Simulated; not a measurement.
Charge is removed step by step from the 7s1/2 level of Sg2+, starting from [Rn] 5f14 6d3 7s1. Calculated with a radial shooting solver on a logarithmic mesh with Libxc functionals: Dirac Kohn-Sham, PBEsol, spin-unpolarised, spherical densities, finite nucleus; open shells fill j = l - 1/2 first; Fermi nuclear charge, rms radius 5.97 fm (estimated from 0.836 A^(1/3) + 0.57 fm).

\begin{tabular}{lrrr}
removed (e) & E - E(0) (eV) & eigenvalue (eV) & E minus straight line (eV) \\ \hline
0 & 0.000 & -21.509 & 0.000 \\
0.125 & 2.749 & -22.481 & -0.432 \\
0.25 & 5.620 & -23.459 & -0.741 \\
0.375 & 8.614 & -24.443 & -0.928 \\
0.5 & 11.731 & -25.432 & -0.992 \\
0.625 & 14.972 & -26.427 & -0.932 \\
0.75 & 18.338 & -27.428 & -0.747 \\
0.875 & 21.830 & -28.434 & -0.437 \\
1 & 25.447 & -29.446 & 0.000 \\
\end{tabular}

Removing the whole electron costs 25.447 eV by Delta-SCF, against 21.509 eV from minus the eigenvalue at the starting occupation. Slater's transition state (half an electron removed) gives 25.432 eV. Integrating minus the eigenvalue over the occupation (Janak's theorem) gives 25.447 eV. The mean slope of the eigenvalue, de/dn, is 7.94 eV per electron. Ionisation energy of Sg2+ in the NIST Atomic Spectra Database: 25.8 eV (semi-empirical).

Beside tabulated values, note that spin-unpolarised runs miss the spin-polarisation part of the exchange energy of open shells.

Cost: 9 timed runs behind this took 0.22 to 0.23 s of wall time each (median 0.23 s), on one thread (processor not recorded).
